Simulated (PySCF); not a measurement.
C2H9AlOSi, singlet, geometry from GFN2-xTB (such geometries of metal compounds can be far from the true shape).

Input for PySCF:
```python
from pyscf import gto, scf, dft, solvent

mol = gto.M(
    atom='''
Al    0.17353562    0.80318835    0.52525980
C     1.73236803    1.89842634   -0.06453275
H     2.66410766    1.32706880   -0.01074402
H     1.87075494    2.80145181    0.53304800
H     1.62685401    2.21034936   -1.10814808
C    -1.07452947    1.13168095    2.04567561
H    -1.05816645    0.30318028    2.76034418
H    -2.10951374    1.21472372    1.70009818
H    -0.84256619    2.04322756    2.59967787
O    -0.13011536   -0.58757114   -0.38184903
Si   -0.41679462   -1.92645875   -1.26057812
H    -1.60304102   -2.57515410   -0.69869831
H     0.76773091   -2.77975071   -1.14602946
H    -0.64310699   -1.49619721   -2.64189698
''',
    basis='6-31g',
    verbose=4,
)

mf = dft.RKS(mol)
mf.xc = 'pbe'
mf = mf.PCM()
mf.with_solvent.method = 'C-PCM'
mf.with_solvent.eps = 32.613
mf.kernel()
```

Q: What does this run give for the total energy, HOMO-LUMO gap, HOMO energy, nuclear repulsion energy, Mulliken (on the basis functions themselves) charges in atom order?

A: 
| Item | Value |
|---|---|
| total energy | -688.2450 Eh |
| HOMO-LUMO gap | 5.31 eV |
| HOMO energy | -5.80 eV |
| nuclear repulsion energy | 269.1121 Eh |
| Mulliken (on the basis functions themselves) charges in atom order | Al1 1.12, C2 -0.84, H3 0.18, H4 0.17, H5 0.18, C6 -0.84, H7 0.18, H8 0.18, H9 0.17, O10 -0.97, Si11 0.77, H12 -0.11, H13 -0.11, H14 -0.11 |

Q: Roughly what does it cost on one core?

A: around 27 core-seconds (rough).
